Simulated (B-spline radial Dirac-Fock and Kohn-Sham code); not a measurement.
**Core-hole lifetimes of Th²⁺**

System: the Th²⁺ ion, [Rn] 5f1 6d1, inside a Watson sphere of charge -2 and radius 3 Å (a model of the Madelung potential; inside it an electron's potential energy is raised by 9.6 eV).

These are calculated numbers from a radial B-spline solver; the model is independent-particle radiative and Coulomb Auger rates from relativistic LDA hole-state orbitals, with Dirac-Fock energies.

Partial widths are in eV. Coster-Kronig decay leaves a hole in the same principal shell; its rates are the weakest part of the model, often 1.5 to 2.5 times too large and more for N holes. Holes without an open Auger channel, or with an unreliable SCF state, are not listed.

| hole | radiative | Auger | Coster-Kronig | total | fluorescence yield | lifetime (fs) |
| --- | --- | --- | --- | --- | --- | --- |
| K | 83.1 | 1.98 | 0 | 85.1 | 0.977 | 0.00773 |
| L1 | 2.20 | 2.21 | 11.7 | 16.1 | 0.136 | 0.0408 |
| L2 | 3.79 | 3.09 | 0.840 | 7.72 | 0.491 | 0.0852 |
| L3 | 3.22 | 4.48 | 0 | 7.70 | 0.419 | 0.0855 |
| M1 | 0.101 | 1.58 | 17.7 | 19.4 | 0.00519 | 0.0340 |
| M2 | 0.110 | 1.69 | 12.7 | 14.5 | 0.00758 | 0.0453 |
| M3 | 0.122 | 2.30 | 8.00 | 10.4 | 0.0117 | 0.0631 |
| M4 | 0.154 | 3.13 | 0.227 | 3.51 | 0.0439 | 0.187 |
| M5 | 0.143 | 3.34 | 0 | 3.48 | 0.0411 | 0.189 |
| N1 | 0.00546 | 0.390 | 13.7 | 14.1 | 0.000387 | 0.0466 |
| N2 | 0.00699 | 0.424 | 12.9 | 13.3 | 0.000526 | 0.0495 |
| N3 | 0.00493 | 0.476 | 8.99 | 9.47 | 0.000521 | 0.0695 |
| N4 | 0.00354 | 0.587 | 5.40 | 5.99 | 0.000591 | 0.110 |
| N5 | 0.00277 | 0.671 | 5.83 | 6.51 | ? | ? |
| N6 | 9.41e-05 | 0.147 | 0 | 0.147 | 0.000638 | 4.46 |
| N7 | 8.59e-05 | 0.161 | 0 | 0.161 | 0.000534 | 4.09 |

**Question.** What are the fluorescence yield and the lifetime of the N5 hole?

**Answer.** The yield is the radiative width over the total, 0.000426, and the lifetime is ħ/Γ = 0.101 fs.
